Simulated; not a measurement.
The numbers below are computed, except where a source is named.
All-electron atom: Db III in [Hg] 5f14 6p5.75 6d2 7s1.25 (fractional occupations, a model configuration).

Level of theory: scalar-relativistic Kohn-Sham, BLYP, spin-polarised, spherical densities, finite nucleus; open shells are filled with parallel spins first (spin-orbit coupling, left out, can overturn this in heavy ions); Fermi nuclear charge, rms radius 5.96 fm (estimated from 0.836 A^(1/3) + 0.57 fm) (a radial shooting solver on a logarithmic mesh with Libxc functionals).

Energy parts (hartree):
part                        energy
total                  -39448.5801
kinetic                 49652.2561
electron-nucleus      -102775.8173
Hartree                 14279.1838
exchange-correlation     -604.2027

Orbitals (lengths in bohr, moments of r in powers of bohr; <r^-3> diverges for s and p1/2; r(max) is where P^2 peaks; r(90%) holds 90 % of the orbital's charge):
orbital,occ.,eigenvalue (hartree),r(90%),r(max),<r^4>,<r^-3>
1s up,1,-5940.869,0.0208,0.006214,9.315e-08,-
1s down,1,-5940.868,0.0208,0.006214,9.315e-08,-
2s up,1,-1173.058,0.0730,0.03880,0.00001185,-
2s down,1,-1173.055,0.0730,0.03880,0.00001185,-
2p up,3,-919.6241,0.0743,0.03476,0.00001275,85380
2p down,3,-919.6221,0.0743,0.03476,0.00001275,85380
3s up,1,-308.8207,0.177,0.1112,0.0004178,-
3s down,1,-308.8199,0.177,0.1112,0.0004178,-
3p up,3,-240.4572,0.192,0.1176,0.0005655,21850
3p down,3,-240.4563,0.192,0.1176,0.0005655,21850
3d up,5,-193.0274,0.181,0.09688,0.0004477,2103
3d down,5,-193.0259,0.181,0.09688,0.0004477,2103
4s up,1,-85.15958,0.368,0.2463,0.007944,-
4s down,1,-85.15758,0.368,0.2463,0.007944,-
4p up,3,-62.96624,0.408,0.2703,0.01204,6149
4p down,3,-62.96429,0.408,0.2703,0.01204,6149
4d up,5,-44.89149,0.431,0.2727,0.01469,552.7
4d down,5,-44.88926,0.431,0.2727,0.01469,552.7
4f up,7,-27.21479,0.428,0.2315,0.01413,128.8
4f down,7,-27.21272,0.428,0.2315,0.01413,128.8
5s up,1,-20.92473,0.725,0.4961,0.1226,-
5s down,1,-20.92027,0.725,0.4961,0.1226,-
5p up,3,-13.69043,0.836,0.5604,0.2151,1659
5p down,3,-13.68651,0.836,0.5604,0.2151,1658
5d up,5,-7.33967,0.977,0.6208,0.3974,127.4
5d down,5,-7.33521,0.976,0.6208,0.3962,127.5
6s up,1,-3.76698,1.57,1.022,2.699,-
6s down,1,-3.74367,1.57,1.020,2.656,-
6p up,3,-2.03949,2.02,1.248,7.279,268.2
6p down,2.75,-1.99856,2.01,1.243,7.118,273.3
5f up,7,-1.54492,1.40,0.7219,1.766,18.02
5f down,7,-1.53199,1.39,0.7213,1.699,18.18
7s up,1,-0.79428,3.87,2.447,97.21,-
7s down,0.25,-0.74451,3.97,2.467,106.8,-
6d up,2,-0.72779,3.21,1.750,45.03,9.957
6d down,0,-0.67253,3.27,1.739,48.75,9.973

The highest occupied level is 6d up at -19.804 eV. The spin density at the nucleus is 602.9 e/bohr^3 (1s 0.4, 2s -1.4, 3s 1.8, 4s 1.5, 5s 1.7, 6s -57.4, 7s 656.3). Summed over all electrons, <r^2> = 60.98 bohr^2, which gives a Langevin (diamagnetic) susceptibility term of -48.3 x 10^-6 cm^3/mol. Spin moment in Bohr magnetons: 3. The density falls to 0.001 e/bohr^3 at r = 4.13 bohr. The electron density at the nucleus is 2.138e+07 e/bohr^3 (large components only).

The run behind this took 0.29 s of wall time on one thread (processor not recorded).
